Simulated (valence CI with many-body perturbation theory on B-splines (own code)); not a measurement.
**Es92+: calculated level list**

Calculated by relativistic CI+MBPT: five valence electrons over a frozen Dirac-Fock core [He], a basis of 9 s, 9 p, 8 d, 6 f, 3 g, 1 h functions for each j, with the one-electron correlation potential Σ1, the two-electron term Σ2, the three-electron term Σ3, Breit, model QED; selected CI, second order for the rest, scaled by the run's own slope (own B-spline code, finite nucleus).

No measured spectrum was set against this ion. As an estimate, large intervals hold to a few tenths of a per cent, small ones and those within an open d or f shell to about a per cent. Among the levels kept, up to 1900 cm⁻¹ of a level comes from second order outside the variational space, and about a tenth of that is noise between levels of different J, which matters for small intervals.

Levels 1 to 38 of 38, with energies above the lowest level, (2s^2 2p1/2^2 2p3/2) J=3/2. "Leading %" is the weight of the configuration and term that name the level; weights of strongly mixed levels are sums over their largest components and can fall short, so below about 35 % the name and the second component can differ from the true leading terms, or belong to a minority configuration. In the jj column 3d3/2^4 stands for four electrons in 3d with j = 3/2. Lifetimes count E1, E2, E3, M1 and M2 decay at the calculated energies, and are blank where another channel may lead or the interval is too uncertain; long ones can be off by a factor of two.

| No. | Configuration | Term | J | E (eV) | Leading % | g | Lifetime | Leading jj |
| --- | --- | --- | --- | --- | --- | --- | --- | --- |
| 1 | 2s2 2p3 | 2P° | 3/2 | 0 | 50 | 1.272 |  | 2s^2 2p1/2^2 2p3/2 (100 %) |
| 2 | 2s2 2p3 | 4S° | 3/2 | 5715 | 56 | 1.408 | 637 fs | 2s^2 2p1/2 2p3/2^2 (100 %) |
| 3 | 2s2 2p3 | 2D° | 5/2 | 5733 | 100 | 1.127 | 3.41 ps | 2s^2 2p1/2 2p3/2^2 (100 %) |
| 4 | 2s2 2p3 | 2P° | 1/2 | 5823 | 100 | 0.564 | 1.20 ps | 2s^2 2p1/2 2p3/2^2 (100 %) |
| 5 | 2s 2p4 | 4P | 5/2 | 6279 | 68 | 1.400 | 15.1 fs | 2s 2p1/2^2 2p3/2^2 (100 %) |
| 6 | 2s 2p4 | 2S | 1/2 | 6443 | 66 | 1.919 | 4.56 fs | 2s 2p1/2^2 2p3/2^2 (100 %) |
| 7 | 2s 2p4 | 2P | 3/2 | 6445 | 54 | 1.140 | 2.35 fs | 2s 2p1/2^2 2p3/2^2 (100 %) |
| 8 | 2s2 2p3 | 2P° | 3/2 | 11565 | 50 | 1.263 | 223 fs | 2s^2 2p3/2^3 (99 %) |
| 9 | 2s 2p4 | 4P | 3/2 | 12046 | 87 | 1.568 | 4.73 fs | 2s 2p1/2 2p3/2^3 (100 %) |
| 10 | 2s 2p4 | 2D | 5/2 | 12088 | 68 | 1.250 | 4.79 fs | 2s 2p1/2 2p3/2^3 (100 %) |
| 11 | 2s 2p4 | 2P | 1/2 | 12206 | 66 | 1.302 | 1.98 fs | 2s 2p1/2 2p3/2^3 (100 %) |
| 12 | 2s 2p4 | 2D | 3/2 | 12207 | 57 | 0.958 | 2.00 fs | 2s 2p1/2 2p3/2^3 (100 %) |
| 13 | 2p5 | 2P° | 3/2 | 12830 | 99 | 1.268 | 1.60 fs | 2p1/2^2 2p3/2^3 (99 %) |
| 14 | 2s2 2p2 3s | 4P | 1/2 | 15443 | 45 | 1.965 | 922 as | 2s^2 2p1/2^2 3s (100 %) |
| 15 | 2s2 2p2 3p | 2P° | 1/2 | 15614 | 48 | 0.624 | 60.2 fs | 2s^2 2p1/2^2 3p1/2 (100 %) |
| 16 | 2s2 2p2 3p | 2P° | 3/2 | 17316 | 36 | 1.306 | 23.5 fs | 2s^2 2p1/2^2 3p3/2 (100 %) |
| 17 | 2s2 2p2 3d | 2D | 3/2 | 17442 | 44 | 0.770 | 1.14 fs | 2s^2 2p1/2^2 3d3/2 (100 %) |
| 18 | 2s2 2p2 3d | 2D | 5/2 | 17831 | 38 | 1.174 | 202 as | 2s^2 2p1/2^2 3d5/2 (100 %) |
| 19 | 2s 2p4 | 4P | 1/2 | 17971 | 43 | 1.878 | 2.32 fs | 2s 2p3/2^4 (100 %) |
| 20 | 2p5 | 2P° | 1/2 | 18601 | 100 | 0.564 | 1.19 fs | 2p1/2 2p3/2^4 (100 %) |
| 21 | 2s2 2p2 3s | 4P | 3/2 | 21196 | 88 | 1.626 | 1.55 fs | 2s^2 2p1/2 2p3/2 3s (100 %) |
| 22 | 2s2 2p2 3s | 2P | 1/2 | 21211 | 67 | 1.268 | 690 as | 2s^2 2p1/2 2p3/2 3s (100 %) |
| 23 | 2s2 2p2 3s | 2D | 5/2 | 21212 | 66 | 1.267 | 1.38 fs | 2s^2 2p1/2 2p3/2 3s (100 %) |
| 24 | 2s2 2p2 3s | 2D | 3/2 | 21224 | 64 | 0.909 | 724 as | 2s^2 2p1/2 2p3/2 3s (100 %) |
| 25 | 2s2 2p2 3p | 4P° | 1/2 | 21362 | 50 | 1.711 | 88.8 fs | 2s^2 2p1/2 2p3/2 3p1/2 (100 %) |
| 26 | 2s2 2p2 3p | 4D° | 3/2 | 21367 | 53 | 1.091 | 77.6 fs | 2s^2 2p1/2 2p3/2 3p1/2 (100 %) |
| 27 | 2s2 2p2 3p | 2F° | 5/2 | 21376 | 51 | 1.001 | 66.1 fs | 2s^2 2p1/2 2p3/2 3p1/2 (100 %) |
| 28 | 2s2 2p2 3p | 2P° | 3/2 | 21458 | 43 | 1.267 | 42.8 fs | 2s^2 2p1/2 2p3/2 3p1/2 (99 %) |
| 29 | 2s 2p3 3s | 4P° | 5/2 | 21702 | 50 | 1.542 | 1.82 fs | 2s 2p1/2^2 2p3/2 3s (100 %) |
| 30 | 2s 2p3 3s | 2P° | 3/2 | 21749 | 36 | 1.371 | 780 as | 2s 2p1/2^2 2p3/2 3s (99 %) |
| 31 | 2s 2p3 3s | 2P° | 1/2 | 21850 | 44 | 0.812 | 638 as | 2s 2p1/2^2 2p3/2 3s (100 %) |
| 32 | 2s 2p3 3s | 2P° | 3/2 | 21868 | 40 | 1.347 | 1.24 fs | 2s 2p1/2^2 2p3/2 3s (100 %) |
| 33 | 2s 2p3 3p | 2D | 5/2 | 21885 | 27 | 1.276 | 512 as | 2s 2p1/2^2 2p3/2 3p1/2 (100 %) |
| 34 | 2s 2p3 3p | 4P | 3/2 | 21888 | 30 | 1.600 | 1.30 fs | 2s 2p1/2^2 2p3/2 3p1/2 (100 %) |
| 35 | 2s 2p3 3p | 2P | 1/2 | 22020 | 37 | 1.255 | 442 as | 2s 2p1/2^2 2p3/2 3p1/2 (100 %) |
| 36 | 2s 2p3 3p | 2D | 3/2 | 22020 | 36 | 0.941 | 665 as | 2s 2p1/2^2 2p3/2 3p1/2 (100 %) |
| 37 | 2s2 2p2 4s | 4P | 1/2 | 22638 | 45 | 1.981 | 1.38 fs | 2s^2 2p1/2^2 4s (100 %) |
| 38 | 2s2 2p2 4p | 2P° | 1/2 | 22706 | 48 | 0.643 | 2.31 fs | 2s^2 2p1/2^2 4p1/2 (100 %) |

The ionisation energy to 2s2 2p2 3P_0 of the next ion comes out as 31131 eV (NIST: 31100 ± 400 eV (theoretical)). All 38 levels together are meant to be complete up to 22724 eV.

Time and hardware: the run behind this took 24 s (wall time) on one thread of Arm Neoverse V1. The host was shared, so the time is rough.
